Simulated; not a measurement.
Values are calculated unless marked as measured or tabulated.
All-electron atom: Bk XXVIII in [Xe] 4f14 5d2.

Level of theory: scalar-relativistic Kohn-Sham, PBE, spin-polarised, spherical densities, finite nucleus; open shells are filled with parallel spins first (spin-orbit coupling, left out, can overturn this in heavy ions); Fermi nuclear charge, rms radius 5.82 fm (estimated from 0.836 A^(1/3) + 0.57 fm) (a radial shooting solver on a logarithmic mesh with Libxc functionals).

Energy parts (Ry):
part                        energy
total                  -63515.7750
kinetic                 76500.3301
electron-nucleus      -158614.9573
Hartree                 19580.1144
exchange-correlation     -981.2621

Orbitals (lengths in bohr, moments of r in powers of bohr; r(90%) holds 90 % of the orbital's charge):
orbital	occ.	eigenvalue (Ry)	r(90%)
1s up	1	-9759.825	0.0235
1s down	1	-9759.825	0.0235
2s up	1	-1906.377	0.0828
2s down	1	-1906.328	0.0828
2p up	3	-1563.413	0.0819
2p down	3	-1563.370	0.0819
3s up	1	-528.5406	0.201
3s down	1	-528.5190	0.201
3p up	3	-434.4274	0.212
3p down	3	-434.4039	0.212
3d up	5	-359.3259	0.200
3d down	5	-359.2880	0.200
4s up	1	-176.3204	0.418
4s down	1	-176.2756	0.418
4p up	3	-145.4290	0.456
4p down	3	-145.3867	0.456
4d up	5	-116.7035	0.481
4d down	5	-116.6521	0.480
4f up	7	-87.26684	0.482
4f down	7	-87.21253	0.482
5s up	1	-76.52740	0.801
5s down	1	-76.28306	0.800
5p up	3	-65.74145	0.881
5p down	3	-65.46155	0.881
5d up	2	-54.78142	0.966
5d down	0	-54.49209	0.967

The highest occupied level is 5d up at -745.34 eV. The density falls to 0.001 e/bohr^3 at r = 1.51 bohr. The spin density at the nucleus is -85.48 e/bohr^3 (1s -2.10, 2s -20.20, 3s 2.54, 4s 16.39, 5s -82.11).

The calculation behind this took 0.26 s on one thread (processor not recorded).
